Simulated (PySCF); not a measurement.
Isomers of C4H5Cl2F, one conformer each. Theory: core-valence-separated Tamm–Dancoff BHandHLYP/aug-pcX-1 (pcseg-1 on H, def2-SVPD on Cl) in PySCF, non-relativistic, gas phase, PBE0-D3(BJ)/def2-SVP geometry. BHandHLYP without relativity tends to put these K edges a few eV too low, so spacings mean more than positions.

P. `F[C@@H]1C[C@H]1C(Cl)Cl`
Q. `FC/C=C/C(Cl)Cl`
R. `FC/C=C\C(Cl)Cl`

Main lines, eV (oscillator strength):
1. C K: 282.3 (0.062), 282.8 (0.051), 286.1 (0.071), 286.1 (0.016), 286.3 (0.057); F K: 685.0 (0.021), 686.3 (0.008), 686.6 (0.008), 687.4 (0.003), 687.8 (0.004)
2. C K: 286.2 (0.014), 286.3 (0.014), 286.3 (0.025), 286.4 (0.057), 286.5 (0.081); F K: 685.7 (0.031), 686.9 (0.005), 687.6 (0.004), 688.0 (0.005)
3. C K: 282.8 (0.063), 282.8 (0.058), 286.2 (0.020), 286.3 (0.077), 286.3 (0.046); F K: 685.5 (0.028), 686.7 (0.006), 687.5 (0.005), 687.7 (0.003)
Listed: the first five lines at most of each edge with a tenth or more of its strongest line's intensity; roots within 0.03 eV on the same or equivalent atoms are summed. Only the lowest roots were sought, and the top ones are left out.

Problem. Which spectrum belongs to which isomer?

Solution. 1 = R, 2 = P, 3 = Q.
- P: first C line listed at 286.2 eV, hole on the three-membered-ring carbon; first F line listed at 685.7 eV, hole on the alkyl fluorine.
- Q: first C line listed at 282.8 eV, hole on the alkene CH carbon (1s→π*); first F line listed at 685.5 eV, hole on the alkyl fluorine.
- R: first C line listed at 282.3 eV, hole on the alkene CH carbon (1s→π*); first F line listed at 685.0 eV, hole on the alkyl fluorine.

Problem. What are the ground-state energies of the isomers at BHandHLYP/aug-pcX-1 (pcseg-1 on H, def2-SVPD on Cl), relative to the lowest?

Solution. P 32.4, Q 0.0, R 23.3 kJ/mol (electronic energies on these geometries, no dispersion or zero-point terms).

Cost: 3 timed runs behind this (inputs of 12 atoms) needed 42 to 51 s of wall time each, on one thread (processor not recorded).
